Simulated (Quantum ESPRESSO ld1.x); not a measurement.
Rn3+, configuration [Hg] 6p3. Calculated with ld1.x of Quantum ESPRESSO 7.5: non-relativistic Kohn-Sham, PBE, spin-unpolarised, spherical densities, point nucleus; relativity is left out, which matters for an element this heavy.

Unscreened Slater integrals over Kohn-Sham orbitals (eV).

integral     value
F0(6p,6p)   11.018
F2(6p,6p)   6.0899
F0(6p,6s)   11.627
G1(6p,6s)   7.9656
F0(6p,5d)   13.455
F2(6p,5d)   4.3075
G1(6p,5d)   1.2693
G3(6p,5d)   1.2160
F0(6p,5p)   13.705
F2(6p,5p)   3.7163
G0(6p,5p)  0.64197
G2(6p,5p)  0.88563
F0(6p,5s)   13.788
G1(6p,5s)  0.89840
F0(6s,6s)   12.395
F0(6s,5d)   14.864
G2(6s,5d)   1.9040
F0(6s,5p)   15.194
G1(6s,5p)   1.0862
F0(6s,5s)   15.300
G0(6s,5s)  0.73899
F0(5d,5d)   23.186
F2(5d,5d)   12.301
F4(5d,5d)   8.3280
F0(5d,5p)   24.820
F2(5d,5p)   13.073
G1(5d,5p)   16.484
G3(5d,5p)   10.366
F0(5d,5s)   25.361
G2(5d,5s)   12.537
F0(5p,5p)   26.916
F2(5p,5p)   14.585
F0(5p,5s)   27.636
G1(5p,5s)   19.220
F0(5s,5s)   28.431

Derived for the open shells (J is the average intra-shell exchange parameter used in DFT+U). 6p: J = F2/5 = 1.218 eV.

Run time: the calculation behind this took 0.67 s (wall time) on one thread (processor not recorded).
